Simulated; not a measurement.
The same path of FH + GaH3 (6 atoms, charge 0, multiplicity 1) was run 3 times with different band settings. Lost on the way: Ga1–H2, F5–H6. Made: H2–H6.

Theory: RKS PBE-D4/def2-SVP.

Relaxed end points:

```xyz
6
Properties=species:S:1:pos:R:3
Ga 0.005 0.062 0.010
H 0.011 0.245 1.625
H 1.394 0.166 -0.720
H -1.398 0.097 -0.701
F 0.064 -2.048 0.899
H 0.053 -1.434 1.639
```

```xyz
6
Properties=species:S:1:pos:R:3
Ga 0.016 -0.491 -0.360
H 0.015 0.173 2.097
H 1.436 0.142 -0.586
H -1.436 0.070 -0.566
F 0.062 -2.209 0.113
H 0.035 -0.598 2.055
```

Common settings: movable images 7; climbing image yes; optimiser quadratic models (default); force threshold 0.03 eV/Å; iteration limit 60; end points relaxed.

| run | spring | start path |
| --- | --- | --- |
| 1 | 5.0 eV/Å² | through a guess of the saddle point |
| 2 | 5.0 eV/Å² | straight line |
| 3 | 0.1 eV/Å² | through a guess of the saddle point |

Question: What does each run give, and how far can it be trusted?

Answer: Run 1: converged after 7 iterations, highest image 0.170 eV above the first end. A vibrational analysis at the climbing image gives one clearly imaginary mode, 748i cm⁻¹: a first-order saddle point.
Run 2: converged after 10 iterations, highest image 0.170 eV above the first end. Another band between the same ends (7 images) ends at a top of the same energy, where a vibrational analysis finds 1 clearly imaginary mode.
Run 3: converged after 9 iterations, highest image 0.170 eV above the first end. Another band between the same ends (7 images) ends at a top of the same energy, where a vibrational analysis finds 1 clearly imaginary mode.
The orbitals stay closed-shell, which can raise the energy where a bond breaks towards radicals; this wasn't checked here.

Wall time of the runs: PBE-D4/def2-SVP relaxation (2 runs, 6 atoms), 8.9 to 14 s each; PBE-D4/def2-SVP vibrational analysis, 30 s; PBE-D4/def2-SVP path search (3 runs, 6 atoms), 72 to 95 s each. They ran on one thread of Arm Neoverse V1. Launch command: `dft run input.yaml --threads 1 --pin off --max-ram 2048MiB --backend cpu --events-out ev --progress --plain --runs-dir out`. Each time covers all that its run computed. The hosts were shared, and the program was a development build.
